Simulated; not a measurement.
Input:

Input:
```yaml
crystal:
  periodic: [false, false, false]
  atoms:
    - {symbol: C, position_ang: [-0.24049525, -1.26527185, -0.93598686]}
    - {symbol: C, position_ang: [-0.32558548, -0.13800598, 0.09062058]}
    - {symbol: C, position_ang: [-1.10158784, 1.06049551, -0.45368377]}
    - {symbol: C, position_ang: [-0.94841294, -0.63343750, 1.38921475]}
    - {symbol: O, position_ang: [1.01256971, 0.27151758, 0.48437921]}
    - {symbol: C, position_ang: [1.86490379, 0.72359812, -0.46214024]}
    - {symbol: H, position_ang: [0.34538318, -2.09449479, -0.53842395]}
    - {symbol: H, position_ang: [-1.24112207, -1.62884634, -1.17441954]}
    - {symbol: H, position_ang: [0.22895101, -0.92672754, -1.85938270]}
    - {symbol: H, position_ang: [-0.68731876, 1.42084555, -1.39512641]}
    - {symbol: H, position_ang: [-2.13920228, 0.77729694, -0.63538874]}
    - {symbol: H, position_ang: [-1.08713982, 1.87870172, 0.26710636]}
    - {symbol: H, position_ang: [-1.96829789, -0.97822431, 1.21502434]}
    - {symbol: H, position_ang: [-0.97244018, 0.16794603, 2.12823614]}
    - {symbol: H, position_ang: [-0.36504793, -1.45950029, 1.79644062]}
    - {symbol: H, position_ang: [1.47764400, 1.14034488, -1.38231647]}
    - {symbol: H, position_ang: [2.81509927, 1.04624768, -0.06493010]}
basis:
  gaussian:
    orbitals: cc-pVTZ-DK
magnetization: {spin_polarized: true, initial_magnetization: 1}
correlation: {method: ccsd_t, electrons: outside_noble_gas}
```

Problem. Predict the final energy.

Solution. -271.97156 Eh (X2C-CCSD(T)/cc-pVTZ-DK). The basis has 334 functions.

It need not be the lowest isomer of its formula.
